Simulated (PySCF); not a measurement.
The aim was a calculation of Cl4MoO, singlet, at a GFN2-xTB geometry (such geometries of metal compounds can be far from the true shape) (core potentials on Mo) with DF-BLYP/def2-SVP in PySCF.

The PySCF input:
```python
from pyscf import gto, scf, dft

mol = gto.Mole()
mol.atom = '''
    Mo    0.183455   -0.046223    0.171676
    O     1.353595   -0.341047    1.266692
    Cl   -1.406310    0.354329   -1.316023
    Cl    0.330105    2.171648    0.450281
    Cl    1.327382   -1.037726   -1.479514
    Cl   -1.341402   -1.213562    1.325023
'''
mol.basis = 'def2-svp'
mol.ecp = {'Mo': 'def2-svp'}
mol.charge = 0
mol.spin = 2
mol.verbose = 4
mol.build()

mf = dft.UKS(mol)
mf.xc = 'blyp'
mf = mf.density_fit(auxbasis='def2-universal-jkfit')
mf.kernel()
mf.analyze()
```

It wrote (shortened):

```
spin_pop of  3 Cl 4py       0.00027
spin_pop of  3 Cl 4pz       0.00028
spin_pop of  3 Cl 3dxy      0.00043
spin_pop of  3 Cl 3dyz      0.00052
spin_pop of  3 Cl 3dz^2     0.00002
spin_pop of  3 Cl 3dxz      0.00021
spin_pop of  3 Cl 3dx2-y2    0.00050
spin_pop of  4 Cl 1s       -0.00000
spin_pop of  4 Cl 2s       -0.00000
spin_pop of  4 Cl 3s        0.00174
spin_pop of  4 Cl 4s       -0.00003
spin_pop of  4 Cl 2px       0.00001
spin_pop of  4 Cl 2py       0.00000
spin_pop of  4 Cl 2pz       0.00000
spin_pop of  4 Cl 3px       0.10040
spin_pop of  4 Cl 3py       0.02812
spin_pop of  4 Cl 3pz       0.07632
spin_pop of  4 Cl 4px       0.00139
spin_pop of  4 Cl 4py       0.00171
spin_pop of  4 Cl 4pz       0.00099
spin_pop of  4 Cl 3dxy      0.00030
spin_pop of  4 Cl 3dyz      0.00213
spin_pop of  4 Cl 3dz^2     0.00002
spin_pop of  4 Cl 3dxz      0.00011
spin_pop of  4 Cl 3dx2-y2    0.00080
spin_pop of  5 Cl 1s        0.00000
spin_pop of  5 Cl 2s       -0.00000
spin_pop of  5 Cl 3s        0.00286
spin_pop of  5 Cl 4s        0.00125
spin_pop of  5 Cl 2px       0.00000
spin_pop of  5 Cl 2py       0.00000
spin_pop of  5 Cl 2pz       0.00000
spin_pop of  5 Cl 3px       0.01302
spin_pop of  5 Cl 3py       0.02859
spin_pop of  5 Cl 3pz       0.04787
spin_pop of  5 Cl 4px       0.00031
spin_pop of  5 Cl 4py       0.00397
spin_pop of  5 Cl 4pz       0.00032
spin_pop of  5 Cl 3dxy      0.00121
spin_pop of  5 Cl 3dyz      0.00036
spin_pop of  5 Cl 3dz^2     0.00092
spin_pop of  5 Cl 3dxz      0.00113
spin_pop of  5 Cl 3dx2-y2    0.00269
In total            46.00000 | 44.00000
Dipole moment(X, Y, Z, Debye):  0.95804,  4.69539, -0.68017
```

### Question
What went wrong, and how is it mended?

### Answer
The spin was typed as 2, another state of the same parity. The run doesn't converge: `SCF not converged.`. Mend: spin=0.
```diff
 mol.charge = 0
-mol.spin = 2
+mol.spin = 0
 mol.build()
-mf = dft.UKS(mol)
+mf = dft.RKS(mol)
 mf.xc = 'blyp'
```
The mended run converges to -1983.73087 Eh.
